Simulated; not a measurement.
Frontier orbitals of `C[Si](O)(Cl)Cl`.

```xyz
9

C     0.071   -0.415    1.216
Si   -0.204    0.271   -0.466
O     1.018   -0.206   -1.428
Cl   -1.993   -0.372   -1.237
Cl   -0.297    2.319   -0.416
H    -0.734   -0.112    1.888
H     1.020   -0.052    1.616
H     0.101   -1.506    1.173
H     1.018    0.073   -2.345
```

The species carries charge 0 and has multiplicity 1. Geometry: relaxed with PBE0-D4/def2-TZVP. It is one conformer, not always the lowest. Basis def2-TZVPP, the Gaussian-basis code of the program.

```json
{"functional": "BHLYP", "HOMO (eV)": "-10.28", "LUMO (eV)": "1.31"}
```

Give HOMO and LUMO (eV) with LDA (SPW92), PBE, revPBE, BLYP, r2SCAN, B97M-V, PBE0, B3LYP, r2SCANh, r2SCAN0, HSE06 (plane-wave form), CAM-B3LYP, LC-ωPBE, ωB97X-V, ωB97M-V, HF. (Best estimate.)

The calculation gave: 
| functional | HOMO | LUMO |
| --- | --- | --- |
| LDA (SPW92) | -7.65 | -0.50 |
| PBE | -7.50 | -0.30 |
| revPBE | -7.45 | -0.20 |
| BLYP | -7.34 | -0.30 |
| r2SCAN | -7.89 | 0.31 |
| B97M-V | -7.98 | 0.03 |
| PBE0 | -8.98 | 0.61 |
| B3LYP | -8.69 | 0.26 |
| r2SCANh | -8.43 | 0.61 |
| r2SCAN0 | -9.23 | 1.02 |
| HSE06 (plane-wave form) | -8.57 | 0.24 |
| CAM-B3LYP | -10.36 | 1.42 |
| LC-ωPBE | -11.81 | 2.77 |
| ωB97X-V | -11.42 | 2.56 |
| ωB97M-V | -11.25 | 2.13 |
| HF | -12.37 | 3.43 |

B3LYP here is the variant with VWN-RPA as its local correlation; programs differ in this. LC-ωPBE has ω = 0.4 bohr⁻¹. Positive LUMOs are unbound and depend on the basis.

Wall times of runs on this molecule (9 atoms): LC-wPBE/def2-TZVPP single point, 2.7 s; PBE0-D4/def2-TZVPP single point, 3.4 s; wB97X-V/def2-TZVPP single point, 8.5 s; wB97M-V/def2-TZVPP single point, 14 s; PBE0-D4/def2-TZVP relaxation, 28 s; PBE0-D4/def2-TZVP vibrational analysis, 2.1 min. They ran on 4 threads of Arm Neoverse V1. The hosts were shared, so the times are rough. The program was a development build.
